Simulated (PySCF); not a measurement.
## Heteronuclear NMR

Molfile (atoms numbered from 1):
```
BrNO
     RDKit          3D

  3  2  0  0  0  0  0  0  0  0999 V2000
    0.0017    0.9869    0.7068 O   0  0  0  0  0  0  0  0  0  0  0  0
   -0.5822    0.2380    0.1027 N   0  0  0  0  0  0  0  0  0  0  0  0
    0.5878   -1.2580   -0.8324 Br  0  0  0  0  0  0  0  0  0  0  0  0
  1  2  2  0
  2  3  1  0
M  END
```

One conformer, in vacuum, non-relativistic. PBE0-D3(BJ)/def2-TZVP structure; GIAO KT3/pcSseg-2 shieldings; PySCF 2.14.

Problem. Where does 15N resonate?

Solution. 
```tsv
atoms	environment	σ (ppm)	δ (ppm)
N2	nitroso nitrogen	-454.4	317.6
```

Shieldings were converted by a linear fit to measured shifts: 15N (scatter 6.2 ppm rms vs CH3NO2, solution or neat liquid). Occasional misses reach two or three times the rms, and more in compound classes unlike the fitted ones.

On a 300 MHz spectrometer 15N resonates near 30.4 MHz, so 1 ppm is 30.4 Hz.

Problem. Predict the 17O NMR data.

Solution. 
| atoms | environment | σ (ppm) | δ (ppm) |
| --- | --- | --- | --- |
| O1 | oxygen bonded to N | -714.6 | 1026.7 |

Shieldings were converted by a linear fit to measured shifts: 17O (scatter 13.2 ppm rms, 14.3 ppm with the 1 outlier that the fit left out vs liquid water, solution or neat liquid). A few per cent of atoms miss by over 2 rms, more outside the fitted compound classes.

On a 300 MHz spectrometer 17O resonates near 40.7 MHz, so 1 ppm is 40.7 Hz.

Relativistic effects, spin–orbit coupling among them, are left out; they matter for Br and for the light atoms bonded to it.

Time and hardware: the KT3/pcSseg-2 NMR shielding run behind this (3 atoms in its input) took 7.6 s of wall time on one thread of Arm Neoverse V1, with a peak memory of 0.5 GiB. The host was shared with other jobs, which can slow a run.
